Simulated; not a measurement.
Q: Coulomb parameter of the 4f shell of the europium ion Eu+ in the model configuration [Xe] 4f7 6s1, as a second difference U = [E(n + 0.5) + E(n - 0.5) - 2 E(n)] / (0.5)^2 with all orbitals relaxed. "Bare": the charge of the atom changes with n. "Screened": the 6s shell takes up the change at fixed total charge, which measures U(4f,4f) + U(6s,6s) - 2 U(4f,6s). Method: scalar-relativistic Kohn-Sham, BLYP, spin-unpolarised, spherical densities, finite nucleus; Fermi nuclear charge, rms radius 5.1115 fm; computed with a radial shooting solver on a logarithmic mesh with Libxc functionals. Estimate both.

A: U(bare) = 13.663 eV, U(screened by 6s) = 5.535 eV, against the Slater integral F0(4f,4f) = 26.737 eV with frozen orbitals.

Run times: 5 timed runs behind this took 0.16 to 0.18 s of wall time each (median 0.17 s), on one thread of Intel Xeon Platinum 8488C. The hosts were shared with other jobs, which can slow a run.
